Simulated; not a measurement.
**Worked example: the barrier**

An elementary step of C2H7BClN, singlet (C₂H₇BClN ([CH3][NH][B]([CH3])[Cl]) → CH₂BCl ([CH2][B][Cl]) + CH₅N ([CH3][NH2]) (still joined by a long B–N bond); bonds formed: N2–H5; bonds broken: C4–H5; bonds weakened to dative contacts: B1–N2). “Start” is the structure reached by relaxing down from the saddle towards the reactants; PBE0-D4/def2-TZVP structures. The saddle:

```json
{"atom": "B1", "x (Å)": "-0.3832", "y (Å)": "0.9500", "z (Å)": "0.3656"}
{"atom": "N2", "x (Å)": "0.7493", "y (Å)": "-0.0774", "z (Å)": "0.1734"}
{"atom": "C3", "x (Å)": "0.5142", "y (Å)": "-1.4993", "z (Å)": "0.3877"}
{"atom": "C4", "x (Å)": "-1.0482", "y (Å)": "1.1195", "z (Å)": "-0.9207"}
{"atom": "H5", "x (Å)": "0.3896", "y (Å)": "0.6375", "z (Å)": "-0.8857"}
{"atom": "Cl6", "x (Å)": "-0.3825", "y (Å)": "1.9708", "z (Å)": "1.8101"}
{"atom": "H7", "x (Å)": "1.6284", "y (Å)": "0.2350", "z (Å)": "0.5644"}
{"atom": "H8", "x (Å)": "0.3375", "y (Å)": "-1.7237", "z (Å)": "1.4453"}
{"atom": "H9", "x (Å)": "1.3655", "y (Å)": "-2.0855", "z (Å)": "0.0379"}
{"atom": "H10", "x (Å)": "-0.3665", "y (Å)": "-1.8039", "z (Å)": "-0.1779"}
{"atom": "H11", "x (Å)": "-1.6413", "y (Å)": "1.9885", "z (Å)": "-1.1822"}
{"atom": "H12", "x (Å)": "-1.1627", "y (Å)": "0.2886", "z (Å)": "-1.6178"}
```

Basis: def2-TZVPP and def2-QZVPP; cores frozen in the correlated methods.

Energies in eV:

| quantity | saddle | start |
| --- | --- | --- |
| Hartree–Fock, triple zeta (X = 3) | -16829.39942 | -16833.47470 |
| Hartree–Fock, quadruple zeta (X = 4) | -16829.94729 | -16834.02431 |
| MP2 correlation, X = 3 | -23.93344 | -23.23158 |
| MP2 correlation, X = 4 | -25.65631 | -24.94896 |
| CCSD(T) correlation, X = 3 | -26.27168 | -25.64246 |

(1) Work out the barrier at the basis limit: extrapolate Hartree–Fock as E(X) = E∞ + A exp(−7.88 √X) and the MP2 correlation as E(X) = E∞ + B X^−2.97 (the exponents that Neese and Valeev fitted for def2-TZVPP and QZVPP), then add CCSD(T) − MP2 in triple zeta.

No T1 diagnostic of these runs exceeds 0.012.

Answers

(1) Each step is linear, so take the differences first (saddle − start): Hartree–Fock 4.07528 (X = 3) and 4.07702 (X = 4); MP2 correlation -0.70186 and -0.70735; CCSD(T) correlation -0.62922.
Two points give E∞ = E(4) + w [E(4) − E(3)], with w = 1/(exp(7.88 (2 − √3)) − 1) = 0.1377 for Hartree–Fock and w = 1/((4/3)^2.97 − 1) = 0.7407 for the correlation.
Hartree–Fock: 4.07702 + 0.1377 × 0.00174 = 4.0773 eV.
MP2 correlation: -0.70735 + 0.7407 × (-0.00549) = -0.7114 eV.
CCSD(T) − MP2: -0.62922 − (-0.70186) = 0.0726 eV.
Sum: 4.0773 + (-0.7114) + 0.0726 = 3.4385 eV, or 79.29 kcal/mol. Plain CCSD(T) in triple zeta gives 3.4461 eV, so the larger basis shifts the result by -0.0076 eV.

Labels in which every atom is bracketed show which atoms are joined, not bond orders.

For scale, one of the runs: CCSD(T)/def2-TZVPP, 264 basis functions, launched by `dft run in.yaml --threads 8 --pin off --events-out ev --progress --plain --max-ram 19148MiB`. Time: 26 s of wall clock on 8 CPU threads of an Intel Xeon 6975P-C; the host was shared. Peak host memory: 7.1 GiB.
